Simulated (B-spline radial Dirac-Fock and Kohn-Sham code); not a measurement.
Scattering functions of Cm¹⁷⁺

System: curium as Cm¹⁷⁺ in the configuration [Xe] 4f14 5d10 6s1.

Input file task.json (cfg lists n, l and occupation; rrms is the nuclear radius in fm):

```json
{"items": [{
  "Z": 96,
  "q": 17,
  "cfg": [[1, 0, 2], [2, 0, 2], [2, 1, 6], [3, 0, 2], [3, 1, 6], [3, 2, 10], [4, 0, 2], [4, 1, 6], [4, 2, 10], [4, 3, 14], [5, 0, 2], [5, 1, 6], [5, 2, 10], [6, 0, 1]],
  "A": 247,
  "rrms": 5.8153,
  "do": ["scatter"],
  "s": [0.0, 0.05, 0.06, 0.07, 0.09, 0.11, 0.13, 0.16, 0.19, 0.23, 0.28, 0.34, 0.41, 0.5, 0.6, 0.73, 0.88, 1.06, 1.28, 1.55, 1.87, 2.27, 2.74],
  "pz": [0, 0.1, 0.2, 0.3, 0.4, 0.5, 0.6, 0.8, 1.0, 1.2, 1.4, 1.6, 1.8, 2.0, 2.5, 3.0, 4.0, 5.0, 7.0, 10.0, 15.0, 20.0, 30.0, 40.0, 60.0, 100.0],
  "hv_scatter": [1000, 2000, 5000, 8047.8, 17479.3, 30000, 50000, 200000]
}]}
```

Command: `python xray_run.py task.json out`

Level of theory: relativistic Hartree-Fock (Dirac-Fock) wave functions, averaged over the configuration; a radial atomic solver. f₀ is the Fourier transform of the spherical electron density, S the Waller-Hartree incoherent function, and s = sin θ/λ. The electron scattering factor follows from the Mott-Bethe formula f_e = 0.023934 Å⁻¹·(Z − f₀)/s².

```tsv
s (Å⁻¹)	f₀	S	f_e (Å)
0	79.000	0.000	–
0.05	78.705	0.269	165.578
0.06	78.576	0.385	115.844
0.07	78.424	0.521	85.852
0.09	78.052	0.849	53.033
0.11	77.593	1.248	36.409
0.13	77.051	1.709	26.836
0.16	76.089	2.500	18.616
0.19	74.963	3.388	13.947
0.23	73.240	4.675	10.297
0.28	70.793	6.376	7.695
0.34	67.553	8.460	5.890
0.41	63.550	10.870	4.620
0.5	58.380	13.897	3.602
0.6	52.969	17.164	2.861
0.73	46.826	21.232	2.209
0.88	41.072	25.622	1.698
1.06	35.666	30.360	1.285
1.28	30.446	35.186	0.958
1.55	25.249	39.876	0.705
1.87	20.469	44.477	0.517
2.27	16.524	49.452	0.369
2.74	13.905	54.446	0.262
```

f₀ starts at the number of electrons, 79, and has fallen to half at s ≈ 0.93 Å⁻¹. The sum of ⟨r²⟩ over the electrons is 16.09 bohr². For an ion f_e diverges as s goes to zero, because of the net charge.

Values without a named source are computed, but for edge energies of neutral atoms, which are taken from tables.
